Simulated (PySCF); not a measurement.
**Electric field gradients of `[CH3][Bi]([CH3])[Br]`, C$_{2}$H$_{6}$BiBr**

Geometry (Å), atoms numbered from 1 in this order:
```xyz
10

Bi   -0.1759   -0.3771    1.3341
C     1.6094   -0.5354   -0.0498
H     1.2351   -0.7554   -1.0583
H     2.2561   -1.3540    0.2941
H     2.1671    0.4123   -0.0460
C    -1.2705    1.0768   -0.0130
H    -2.3388    1.0476    0.2414
H    -1.1276    0.7620   -1.0548
H    -0.8769    2.0925    0.1389
Br   -1.3533   -2.4461    0.2179
```

Calculated values (PySCF 2.14.0): field gradients with picture change, PBE0/pcSseg-1 (x2c-TZVPall-2c with s functions decontracted on Bi, x2c-TZVPall-2c with s functions decontracted on Br), 2c X2C, spin–orbit coupling included (SNSO), no solvent, Gaussian nuclear model, structure from PBE0-D3(BJ)/def2-SVP.

Quadrupole moments (barn): 209Bi -0.516, 79Br 0.313.

**Question.** Give Vzz, the asymmetry η and eQq/h.

**Answer.** 
```tsv
nucleus	atoms	Vzz (au)	η	eQq/h (MHz)
209Bi	Bi1	11.761	0.72	-1425.9
79Br	Br10	5.051	0.04	371.5
```

**Question.** Where would the pure NQR of 79Br at Br10 lie?

**Answer.** I = 3/2: ν = ½|eQq/h|(1 + η²/3)^½ = 186 MHz, an estimate for the free molecule; solids mostly lie some per cent lower.

**Question.** What do the heavy atoms' gradients become without picture change?

**Answer.** 
```csv
atoms,with picture change,without
Bi1,11.761,13.396
Br10,5.051,5.217
```

Vzz in au. Without picture change the untransformed operator acts on decoupled orbitals, whose amplitude near the nucleus is too large.

Run time: the PySCF run behind this (10 atoms in its input) took 14 min on one thread of Arm Neoverse N1, with a peak memory of 1.8 GiB. The host was shared with other jobs, which can slow a run.
